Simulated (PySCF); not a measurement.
Species: C4H3FO4Si.
Structure used (GFN2-xTB), in Å, numbered top down from 1:
```
atom  x, y, z in Å
C1    -2.1481   -0.0404    0.9688
C2    -1.6663   -0.8053   -0.0040
Si3    0.0180   -0.6313   -0.7813
F4     0.2301   -1.5088   -2.0961
O5     1.2993   -0.9213    0.2230
C6     2.1055    0.1407    0.3794
O7     3.0665    0.1593    1.0756
C8     1.5740    1.3133   -0.4760
O9     2.0516    2.3971   -0.5538
O10    0.4648    0.9227   -1.1232
H11   -3.1363   -0.1943    1.3707
H12   -1.5809    0.7681    1.4007
H13   -2.2827   -1.5995   -0.4017
```

Probes without a nucleus sit at each ring's centroid and 1 Å off its mean plane on both sides; NICS is minus the shielding there, NICSzz its component along the normal. Level: GIAO PBE0/pcSseg-1 (PySCF, non-relativistic, gas phase) on the GFN2-xTB geometry, one conformer.

Ring bond lengths (Å), with Mayer bond orders in brackets: Si3–O5 1.654 (0.91), O5–C6 1.342 (1.00), C6–C8 1.546 (0.93), C8–O10 1.342 (1.00), O10–Si3 1.653 (0.91).

Q: Give the NICS values of each ring in ppm.

A: 
```tsv
ring	type	NICS(0)	NICS(1), two faces	NICS(1)zz, two faces	rms pucker (Å)	centre to ring atoms, mean (Å)
Si3–O5–C6–C8–O10	5-membered ring with 2 O and Si; formal bonds all single	-2.0	-2.1 / -2.5	-1.0 / -2.3	0.01	1.28
```

Q: What do they say, and how far can they be read as aromaticity?

A: 
- Si3–O5–C6–C8–O10: mean NICS(1)zz -1.6 ppm, near zero. Si3 has four or more neighbours, so the value isn't read as a sign of a π ring current.

Q: At the first NICS(1) probe listed for ring Si3–O5–C6–C8–O10, 1 Å off the ring, how large is the induced field along the normal in 9.4 T applied along it?

A: NICSzz × B0 = -1.0 ppm × 9.4 T = -9 μT, against the applied field.

Time and hardware: the PBE0/pcSseg-1 NMR shielding run behind this (13 atoms in its input) took 76 s of wall time on one thread (processor not recorded).
